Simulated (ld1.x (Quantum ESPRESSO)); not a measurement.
# BLYP ultrasoft dataset for Li (Z = 3), scalar-relativistic all-electron reference.

Li (Z = 3), ultrasoft, made with ld1.x (Quantum ESPRESSO) 7.5 (BLYP, scalar-relativistic). Core none, reference 1s2 2s1 2p0. Waves: 1s (bound): rcut 1.05, rcutus 1.15 bohr; 2s (bound): rcut 1.05, rcutus 1.15 bohr; 2p (bound, empty): rcut 3.45, rcutus 4.80 bohr; 2p channel at 0.7 Ry: rcut 3.45, rcutus 4.80 bohr; 3d channel at 0.35 Ry: rcut 4.25, rcutus 4.85 bohr; 3d channel at 2.5 Ry: rcut 4.25, rcutus 4.85 bohr. Local part: all-electron potential smoothed inside 2.55 bohr (lloc = -1). Core correction: none. Augmentation charge: PSQ, radius 1.05 bohr.

All-electron outer shells of the reference configuration (BLYP, scalar-relativistic, ld1.x):

```
shell  level (eV)  outermost node (bohr)  outermost maximum (bohr)
   1s      -52.06                      –                      0.36
   2s       -2.75                   0.83                      3.05
   2p       -0.99                      –                      3.81
```

(1) Estimate the cutoffs (Ry, on a coarse ladder) from which the occupation-weighted sum of valence levels, in a spherical-Bessel basis at the reference potential, stays within 10 and 1 mRy of its value at 400 Ry.

(2) Does the potential have ghost states?

(3) Is the overlap operator S = 1 + Σ q|β⟩⟨β| positive definite (Bessel basis up to 400 Ry)?

(4) Which valence shell sets the plane-wave cutoff?

Answers

(1) 50 Ry and 70 Ry.

(2) No extra level below or beside the all-electron valence levels (s, p, d, f tested).

(3) Yes: its lowest eigenvalue is 0.26 (s channel).

(4) 2s: its level needs 70 Ry to come within 1 mRy, against 40 Ry for 1s.

Its largest configuration-test error is +0.2 meV (1s2 2s0 2p1). Test run stopped at test 4 of 4 (negative rho), 1 before it not solved. Not counted: 1s2 2s0 2p0 (pseudo-atom not self-consistent, printed error -18 meV).

The run behind this took 3.8 s of wall time on one thread (processor not recorded).
